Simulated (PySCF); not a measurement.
Isomers of C6H13As.

All values: PBE0/def2-SVPD (PySCF) at PBE0-D3(BJ)/def2-SVP geometries, gas phase, one conformer each. Core orbitals are frozen in the response; Δα² is half the sum of the squared differences of the principal polarisabilities. The calculation is non-relativistic, for arsenic too.

Task: Rank by vertical ionisation energy (ΔSCF), highest first.
A. `[CH3:1][C@@H:2]([CH2:3][AsH2:4])[CH:5]1[CH2:6][CH2:7]1` with C1–C2–C3–As4 -62°, C2–C3–As4–H -72° and -165°, C1–C2–C5–C6 154°
B. `[CH3:1]/[CH:2]=[CH:3]\[CH2:4][As:5]([CH3:6])[CH3:7]` with C2–C3–C4–As5 -86°, C3–C4–As5–C6 -63°
C. `[CH3:1][As:2]([CH3:3])[CH2:4][CH:5]1[CH2:6][CH2:7]1` with C1–As2–C4–C5 168°, As2–C4–C5–C6 149°
D. `[CH3:1][CH2:2][CH2:3]/[CH:4]=[CH:5]/[CH2:6][AsH2:7]` with C1–C2–C3–C4 179°, C2–C3–C4–C5 118°, C4–C5–C6–As7 110°, C5–C6–As7–H -77° and -170°
E. `[CH2:1]=[CH:2][CH2:3][C:4]([CH3:5])([CH3:6])[AsH2:7]` with C1–C2–C3–C4 -113°, C2–C3–C4–C5 -59°, C3–C4–As7–H -74° and -167°

Result: A (9.02 eV), E (8.86 eV), D (8.49 eV), C (8.25 eV), B (8.05 eV).

Task: Rank by HOMO–LUMO gap, lowest first.
A. `[CH3:1][C@@H:2]([CH2:3][AsH2:4])[CH:5]1[CH2:6][CH2:7]1` with C1–C2–C3–As4 -62°, C2–C3–As4–H -72° and -165°, C1–C2–C5–C6 154°
B. `[CH3:1][CH2:2][CH2:3]/[CH:4]=[CH:5]/[CH2:6][AsH2:7]` with C1–C2–C3–C4 179°, C2–C3–C4–C5 118°, C4–C5–C6–As7 110°, C5–C6–As7–H -77° and -170°
C. `[CH3:1][As:2]([CH3:3])[CH2:4][CH:5]1[CH2:6][CH2:7]1` with C1–As2–C4–C5 168°, As2–C4–C5–C6 149°
D. `[CH3:1]/[CH:2]=[CH:3]\[CH2:4][As:5]([CH3:6])[CH3:7]` with C2–C3–C4–As5 -86°, C3–C4–As5–C6 -63°

Result: D (6.52 eV), B (6.78 eV), C (7.14 eV), A (7.36 eV).

Task: Rank by HOMO energy, highest first.
A. `[CH2:1]=[C:2]([CH2:3][AsH2:4])[CH2:5][CH2:6][CH3:7]` with C1–C2–C3–As4 108°, C2–C3–As4–H -77° and -170°, C1–C2–C5–C6 78°, C2–C5–C6–C7 60°
B. `[CH3:1]/[CH:2]=[CH:3]\[CH2:4][As:5]([CH3:6])[CH3:7]` with C2–C3–C4–As5 -86°, C3–C4–As5–C6 -63°
C. `[CH3:1][C@@H:2]([CH2:3][AsH2:4])[CH:5]1[CH2:6][CH2:7]1` with C1–C2–C3–As4 -62°, C2–C3–As4–H -72° and -165°, C1–C2–C5–C6 154°

Result: B (-6.35 eV), A (-6.78 eV), C (-7.05 eV).

All values together:

| SMILES | μ (D) | HOMO (eV) | LUMO (eV) | α (Å³) | Δα (Å³) | ΔSCF removal energy (eV) |
| --- | --- | --- | --- | --- | --- | --- |
| C[As](C)CC1CC1 | 1.04 | -6.40 | 0.74 | 15.55 | 4.23 | 8.25 |
| C=C(C[AsH2])CCC | 0.80 | -6.78 | -0.15 | 15.95 | 4.05 | 8.52 |
| C=CCC(C)(C)[AsH2] | 0.96 | -7.03 | -0.16 | 15.96 | 5.37 | 8.86 |
| CCC/C=C/C[AsH2] | 0.95 | -6.77 | 0.01 | 16.58 | 7.74 | 8.49 |
| C/C=C\C[As](C)C | 0.78 | -6.35 | 0.16 | 16.34 | 6.12 | 8.05 |
| C[C@@H](C[AsH2])C1CC1 | 1.15 | -7.05 | 0.31 | 15.40 | 4.68 | 9.02 |

Conformers: `[CH3:1][As:2]([CH3:3])[CH2:4][CH:5]1[CH2:6][CH2:7]1` with C1–As2–C4–C5 168°, As2–C4–C5–C6 149°; `[CH2:1]=[C:2]([CH2:3][AsH2:4])[CH2:5][CH2:6][CH3:7]` with C1–C2–C3–As4 108°, C2–C3–As4–H -77° and -170°, C1–C2–C5–C6 78°, C2–C5–C6–C7 60°; `[CH2:1]=[CH:2][CH2:3][C:4]([CH3:5])([CH3:6])[AsH2:7]` with C1–C2–C3–C4 -113°, C2–C3–C4–C5 -59°, C3–C4–As7–H -74° and -167°; `[CH3:1][CH2:2][CH2:3]/[CH:4]=[CH:5]/[CH2:6][AsH2:7]` with C1–C2–C3–C4 179°, C2–C3–C4–C5 118°, C4–C5–C6–As7 110°, C5–C6–As7–H -77° and -170°; `[CH3:1]/[CH:2]=[CH:3]\[CH2:4][As:5]([CH3:6])[CH3:7]` with C2–C3–C4–As5 -86°, C3–C4–As5–C6 -63°; `[CH3:1][C@@H:2]([CH2:3][AsH2:4])[CH:5]1[CH2:6][CH2:7]1` with C1–C2–C3–As4 -62°, C2–C3–As4–H -72° and -165°, C1–C2–C5–C6 154°.

Task: By how much does the ΔSCF value exceed −ε(HOMO) over the species that have both?

Result: By 1.70 to 1.97 eV, 1.80 eV on average, over 6 species.

Run times: 6 timed runs behind this (TDDFT PBE0/def2-SVPD; inputs of 20 atoms) took 3.2 to 8.5 min of wall time each (median 4.4 min), on one thread of Arm Neoverse N1 or Arm Neoverse V2. The hosts were shared, so the times are rough.
